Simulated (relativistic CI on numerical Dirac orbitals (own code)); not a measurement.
**Line list: Forbidden lines, Ds31+**

Computed by Dirac-Coulomb-Breit CI, separate exchange-only KLI orbitals for each configuration, QED by a radiative potential, unscaled Slater integrals (own radial code, finite nucleus).

Configurations in the expansion (outside the closed core [Kr] 4d10 4f14): 5s²5p⁶5d¹⁰5f, 5s²5p⁶5d¹⁰6s, 5s²5p⁶5d¹⁰6p, 5s²5p⁶5d¹⁰5g, 5s²5p⁶5d⁹5f², 5s²5p⁶5d⁹5f6s, 5s²5p⁶5d¹⁰6d, 5s²5p⁶5d⁹5f5g, 5s²5p⁵5d¹⁰5f², 5s²5p⁶5d¹⁰7s, 5s²5p⁶5d¹⁰6f, 5s²5p⁶5d⁹5f6p, 5s²5p⁶5d¹⁰7p, 5s²5p⁵5d¹⁰5f5g, 5s²5p⁶5d¹⁰6g, 5s5p⁶5d¹⁰5f², 5s²5p⁶5d¹⁰7d, 5s²5p⁵5d¹⁰5f6s, 5s²5p⁶5d¹⁰8s, 5s²5p⁶5d¹⁰8p. Double excitations out of closed p, d and f shells are left out; levels of such configurations are missing from the list, as are those of other unlisted configurations, and high levels can miss mixing partners.

| λ vac (Å) | Lower | Upper | Type | A (s⁻¹) | log gf |
| --- | --- | --- | --- | --- | --- |
| 55.980 | 5s²5p⁶5d¹⁰5f ²F°5/2 [1] | 5s²5p⁶5d⁹5f6s ²D°5/2 [81] | E2 | 3.63e+06 | -4.99 |
| 56.820 | 5s²5p⁶5d¹⁰5f ²F°5/2 [1] | 5s²5p⁶5d⁹5f6s ²G°7/2 [76] | E2 | 4.21e+07 | -3.79 |
| 56.948 | 5s²5p⁶5d¹⁰5f ²F°5/2 [1] | 5s²5p⁶5d⁹5f6s ²F°5/2 [74] | E2 | 3.92e+07 | -3.94 |
| 57.021 | 5s²5p⁶5d¹⁰5f ²F°5/2 [1] | 5s²5p⁶5d⁹5f6s ⁴G°9/2 [73] | E2 | 1.31e+07 | -4.20 |
| 57.323 | 5s²5p⁶5d¹⁰5f ²F°5/2 [1] | 5s²5p⁶5d⁹5f6s ⁴F°7/2 [70] | E2 | 1.76e+05 | -6.16 |
| 57.543 | 5s²5p⁶5d¹⁰5f ²F°5/2 [1] | 5s²5p⁶5d⁹5f6s ²D°3/2 [66] | E2 | 3.61e+07 | -4.14 |
| 57.751 | 5s²5p⁶5d¹⁰5f ²F°5/2 [1] | 5s²5p⁶5d⁹5f6s ²H°9/2 [65] | E2 | 3.06e+07 | -3.82 |
| 57.876 | 5s²5p⁶5d¹⁰5f ²F°5/2 [1] | 5s²5p⁶5d⁹5f6s ⁴D°5/2 [63] | E2 | 1.68e+06 | -5.29 |
| 57.897 | 5s²5p⁶5d¹⁰5f ²F°7/2 [2] | 5s²5p⁶5d⁹5f6s ²D°3/2 [83] | E2 | 2.07e+07 | -4.38 |
| 58.041 | 5s²5p⁶5d¹⁰5f ²F°7/2 [2] | 5s²5p⁶5d⁹5f6s ²D°5/2 [81] | E2 | 1.31e+07 | -4.40 |
| 58.404 | 5s²5p⁶5d¹⁰5f ²F°5/2 [1] | 5s²5p⁶5d⁹5f6s ²P°1/2 [60] | E2 | 4.04e+07 | -4.38 |
| 58.856 | 5s²5p⁶5d¹⁰5f ²F°5/2 [1] | 5s²5p⁶5d⁹5f6s ⁴P°3/2 [56] | E2 | 4.27e+06 | -5.05 |
| 59.083 | 5s²5p⁶5d¹⁰5f ²F°7/2 [2] | 5s²5p⁶5d⁹5f6s ²F°5/2 [74] | E2 | 1.47e+06 | -5.33 |
| 59.487 | 5s²5p⁶5d¹⁰5f ²F°7/2 [2] | 5s²5p⁶5d⁹5f6s ⁴F°7/2 [70] | E2 | 5.91e+04 | -6.60 |
| 59.564 | 5s²5p⁶5d¹⁰5f ²F°5/2 [1] | 5s²5p⁶5d⁹5f6s ⁴P°1/2 [47] | E2 | 4.27e+06 | -5.34 |
| 60.083 | 5s²5p⁶5d¹⁰5f ²F°7/2 [2] | 5s²5p⁶5d⁹5f6s ⁴D°5/2 [63] | E2 | 1.53e+05 | -6.30 |
| 60.094 | 5s²5p⁶5d¹⁰5f ²F°7/2 [2] | 5s²5p⁶5d⁹5f6s ⁴H°11/2 [62] | E2 | 2.57e+05 | -5.78 |
| 60.895 | 5s²5p⁶5d¹⁰5f ²F°7/2 [2] | 5s²5p⁶5d⁹5f² ²H11/2 [59] | M2 | 3.32e+04 | -6.65 |
| 61.139 | 5s²5p⁶5d¹⁰5f ²F°7/2 [2] | 5s²5p⁶5d⁹5f6s ⁴P°3/2 [56] | E2 | 8.44e+05 | -5.72 |
| 61.720 | 5s²5p⁶5d¹⁰5f ²F°7/2 [2] | 5s²5p⁶5d⁹5f² ²H11/2 [50] | M2 | 2.84e+04 | -6.71 |

Terms are leading LS components. Brackets give the number of a level in order of energy, since labels repeat. The list gives strong lines, with weight on those to low levels, among the lowest 400 of 814 levels, so that lines to higher ones, which can be the strongest, are missing. Levels whose partners in the same complex of configurations lie outside the list can be far off, and so can their lines. Rates are taken at the computed energies, electric ones in the length gauge.

At this charge transitions that keep the count of f electrons are usually good to a few per cent. Terms inside the open d or f shell come out 10 to 20 % too wide with unscaled integrals. Levels that differ in their count of f electrons can be misplaced by several ten thousand cm⁻¹, since the correlation energy of f electrons is missing or only estimated; rates across such gaps can be off by orders of magnitude.

LS names give the leading component of a level, which can be under half, so a name can repeat, a term be missing and a line seem to break the LS rules.

Timing: the calculation behind this needed 2.5 s of wall time on one thread of Arm Neoverse V1. The host was shared with other jobs, which can slow a run.
